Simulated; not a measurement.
Geometry optimisation, RKS LDA/6-31G*.

Input file:

```yaml
crystal:
  periodic: [false, false, false]
  atoms:
    - { symbol: Al, position_ang: [0.006257, -0.369874, -0.02497] }
    - { symbol: H, position_ang: [-0.004659, -0.461176, 1.546373] }
    - { symbol: C, position_ang: [1.702387, -0.20817, -0.980665] }
    - { symbol: H, position_ang: [2.189939, -1.174476, -1.209376] }
    - { symbol: H, position_ang: [1.553473, 0.317318, -1.943827] }
    - { symbol: H, position_ang: [2.428467, 0.375917, -0.383367] }
    - { symbol: C, position_ang: [-1.681568, -0.231698, -1.014494] }
    - { symbol: H, position_ang: [-2.282163, -1.15464, -0.879666] }
    - { symbol: H, position_ang: [-2.296213, 0.567956, -0.548876] }
    - { symbol: C, position_ang: [-1.46246, 0.063235, -2.493559] }
    - { symbol: H, position_ang: [-2.399612, 0.050498, -3.085361] }
    - { symbol: H, position_ang: [-1.008247, 1.061484, -2.638311] }
    - { symbol: H, position_ang: [-0.772712, -0.662447, -2.967406] }
    - { symbol: Si, position_ang: [0.118933, 2.888523, 1.269337] }
    - { symbol: H, position_ang: [0.750273, 3.361885, 2.535377] }
    - { symbol: H, position_ang: [0.947035, 3.303669, 0.094] }
    - { symbol: H, position_ang: [-1.263497, 3.438614, 1.13047] }
    - { symbol: H, position_ang: [0.042466, 1.403583, 1.325721] }
basis:
  gaussian: { orbitals: "6-31G*" }
hamiltonian:
  xc: lda
relax:
  f_tol: 0.03
  max_steps: 50
output:
  orbitals: {}
```

Launched with:

```bash
$ dft run input.yaml --threads 2 --pin off --max-ram 3072MiB --backend cpu --events-out ev --progress --plain --runs-dir out
```

Q: Where does it end, and by what steps?

A: The forces met the threshold. After 18 steps the energy has fallen by 0.299 eV; H16 moved furthest, 1.46 Å.

```json
{"step": "0", "energy less start (eV)": "0.0000", "largest force component (eV/Å)": "0.553", "accepted": "yes"}
{"step": "1", "energy less start (eV)": "-0.1047", "largest force component (eV/Å)": "0.246", "accepted": "yes"}
{"step": "2", "energy less start (eV)": "-0.1544", "largest force component (eV/Å)": "0.389", "accepted": "yes"}
{"step": "3", "energy less start (eV)": "-0.1665", "largest force component (eV/Å)": "0.434", "accepted": "yes"}
{"step": "4", "energy less start (eV)": "-0.1878", "largest force component (eV/Å)": "0.053", "accepted": "yes"}
{"step": "5", "energy less start (eV)": "-0.1945", "largest force component (eV/Å)": "0.053", "accepted": "yes"}
{"step": "6", "energy less start (eV)": "-0.2127", "largest force component (eV/Å)": "0.073", "accepted": "yes"}
{"step": "7", "energy less start (eV)": "-0.2310", "largest force component (eV/Å)": "0.125", "accepted": "yes"}
{"step": "8", "energy less start (eV)": "-0.2476", "largest force component (eV/Å)": "0.129", "accepted": "yes"}
{"step": "9", "energy less start (eV)": "-0.2628", "largest force component (eV/Å)": "0.151", "accepted": "yes"}
{"step": "10", "energy less start (eV)": "-0.2757", "largest force component (eV/Å)": "0.198", "accepted": "yes"}
{"step": "11", "energy less start (eV)": "-0.2827", "largest force component (eV/Å)": "0.200", "accepted": "yes"}
{"step": "12", "energy less start (eV)": "-0.2896", "largest force component (eV/Å)": "0.111", "accepted": "yes"}
{"step": "13", "energy less start (eV)": "-0.2946", "largest force component (eV/Å)": "0.056", "accepted": "yes"}
{"step": "14", "energy less start (eV)": "-0.2964", "largest force component (eV/Å)": "0.065", "accepted": "yes"}
{"step": "15", "energy less start (eV)": "-0.2975", "largest force component (eV/Å)": "0.041", "accepted": "yes"}
{"step": "16", "energy less start (eV)": "-0.2982", "largest force component (eV/Å)": "0.033", "accepted": "yes"}
{"step": "17", "energy less start (eV)": "-0.2988", "largest force component (eV/Å)": "0.033", "accepted": "yes"}
{"step": "18", "energy less start (eV)": "-0.2989", "largest force component (eV/Å)": "0.020", "accepted": "yes"}
```

```xyz
18
Properties=species:S:1:pos:R:3
Al 0.089 -0.367 0.145
H -0.012 -1.143 1.558
C 1.817 -0.188 -0.755
H 2.129 -1.159 -1.190
H 1.781 0.538 -1.589
H 2.629 0.117 -0.067
C -1.564 0.010 -0.865
H -2.149 -0.936 -0.861
H -2.224 0.726 -0.328
C -1.325 0.470 -2.295
H -2.264 0.634 -2.861
H -0.760 1.425 -2.333
H -0.725 -0.264 -2.867
Si -0.183 2.563 0.782
H 0.738 3.564 1.409
H -0.006 2.538 -0.704
H -1.607 2.819 1.162
H 0.204 1.221 1.388
```

Whether the end is a true minimum wasn't checked by a vibrational analysis.

Run time: 82 s on 2 threads of Intel(R) Xeon(R) Processor @ 2.50GHz (Skylake/Cascade Lake), on a shared host, peak memory 0.18 GiB.
